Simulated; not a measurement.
Results of a calculation; reference values are marked as such.
All-electron atom: Mo II in [Ar] 3d10 4s2 4p5 4d5 5d1 (not the ground configuration). Level of theory: scalar-relativistic Kohn-Sham, exchange-only PBE, spin-polarised, spherical densities, point nucleus; open shells are filled with parallel spins first (spin-orbit coupling, left out, can overturn this in heavy ions) (a radial shooting solver on a logarithmic mesh with Libxc functionals).

Radial electron density D(r) = 4 pi r^2 rho(r):

| r (bohr) | D(r) (e/bohr) | spin D(r) |
|---|---|---|
| 0.003014 | 5.730 | -0.000302 |
| 0.003508 | 7.341 | -0.000380 |
| 0.004084 | 9.340 | -0.000473 |
| 0.004793 | 11.93 | -0.000583 |
| 0.00558 | 14.92 | -0.000695 |
| 0.006496 | 18.45 | -0.000801 |
| 0.007623 | 22.76 | -0.000879 |
| 0.008874 | 27.37 | -0.000877 |
| 0.01033 | 32.36 | -0.000729 |
| 0.01212 | 37.80 | -0.000292 |
| 0.01411 | 42.82 | 0.000572 |
| 0.01643 | 47.27 | 0.00213 |
| 0.01913 | 50.71 | 0.00475 |
| 0.02245 | 52.77 | 0.00916 |
| 0.02613 | 53.00 | 0.0155 |
| 0.03042 | 51.62 | 0.0247 |
| 0.0357 | 48.97 | 0.0380 |
| 0.04156 | 46.35 | 0.0545 |
| 0.04838 | 44.91 | 0.0745 |
| 0.05678 | 45.92 | 0.0983 |
| 0.0661 | 49.78 | 0.122 |
| 0.07695 | 55.74 | 0.144 |
| 0.08958 | 61.84 | 0.166 |
| 0.1051 | 65.52 | 0.194 |
| 0.1224 | 64.27 | 0.236 |
| 0.1425 | 58.24 | 0.313 |
| 0.1672 | 49.41 | 0.451 |
| 0.1946 | 42.78 | 0.635 |
| 0.2266 | 41.06 | 0.836 |
| 0.2659 | 44.48 | 0.978 |
| 0.3096 | 48.90 | 0.948 |
| 0.3604 | 49.60 | 0.709 |
| 0.4195 | 44.03 | 0.332 |
| 0.4923 | 33.02 | 0.0102 |
| 0.5732 | 22.07 | 0.0498 |
| 0.6673 | 14.50 | 0.602 |
| 0.783 | 11.30 | 1.70 |
| 0.9116 | 11.10 | 2.93 |
| 1.061 | 11.18 | 3.92 |
| 1.245 | 10.01 | 4.32 |
| 1.45 | 7.814 | 4.04 |
| 1.688 | 5.357 | 3.28 |
| 1.965 | 3.292 | 2.35 |
| 2.306 | 1.787 | 1.46 |
| 2.684 | 0.9287 | 0.831 |
| 3.125 | 0.4726 | 0.450 |
| 3.667 | 0.2673 | 0.264 |
| 4.269 | 0.2130 | 0.213 |
| 4.97 | 0.2123 | 0.212 |
| 5.832 | 0.2039 | 0.204 |
| 6.79 | 0.1638 | 0.164 |
| 7.904 | 0.1067 | 0.107 |
| 9.202 | 0.05588 | 0.0559 |
| 10.8 | 0.02174 | 0.0217 |
| 12.57 | 0.006485 | 0.00648 |
| 14.64 | 0.001329 | 0.00133 |
| 17.17 | 0.0001586 | 0.000159 |

D(r) has 5 maxima, at r = 0.0247, 0.109, 0.341, 1.00, 5.17 bohr, and minima at 0.0496, 0.219, 0.855, 4.55 bohr, inside which lie 2.03, 11.09, 29.36, 40.21 electrons.

The calculation behind this took 0.18 s on one thread (processor not recorded).
